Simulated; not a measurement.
Reaction (substitution at a C–C bond): `N=CC(=N)O[SiH3]` + NH₃ → `N=C(N)O[SiH3]` + `C=N`

Computed with an electronic-structure code on PBE0-D4/def2-TZVP structures; ΔE is electronic, products minus reactants. CCSD(T)/CBS adds triple-zeta CCSD(T) − MP2 to the extrapolated MP2 energy (def2 sets, frozen cores). This one scheme is used for every species. One conformer a species, not always the lowest.

```tsv
species	CCSD/CBS(def2) energy (Eh)
`N=CC(=N)O[SiH3]`	-553.31547
NH₃	-56.50119
`N=C(N)O[SiH3]`	-515.30595
`C=N`	-94.50718
```

Work out ΔE.

ΔE = (-515.30595) + (-94.50718) − (-553.31547) − (-56.50119) = 0.00353 Eh = +0.10 eV. CCSD(T)/CBS gives +0.14 eV.

Largest T1 diagnostic among the species: 0.014.

The D4 term adds +0.03 eV with B3LYP and +0.02 eV with PBE0; it sums over pairs of atoms, weighted by their polarisabilities, and B3LYP, whose exchange is more repulsive, gets the larger term. From PBE to PBE0 (25 % exact exchange), in def2-TZVPP and without D4, ΔE moves by −0.04 eV. In def2-TZVPP, CCSD(T) changes the Hartree–Fock value by +0.24 eV (the triples alone add +0.04 eV) and MP2 changes it by +0.25 eV.

B3LYP here is the variant with VWN-RPA as its local correlation; programs differ in this.

Wall times of runs on species here (4 to 12 atoms): PBE0-D4/def2-TZVPP single point (4 runs), 0.46 to 3.8 s each; CCSD(T)/def2-TZVPP single point (4 runs), 1.6 s to 4.6 min each. They ran on 2 to 4 threads of various AMD EPYC, Arm Neoverse and Intel Xeon processors (where recorded). Some hosts were shared, so the times are rough. The program was a development build.
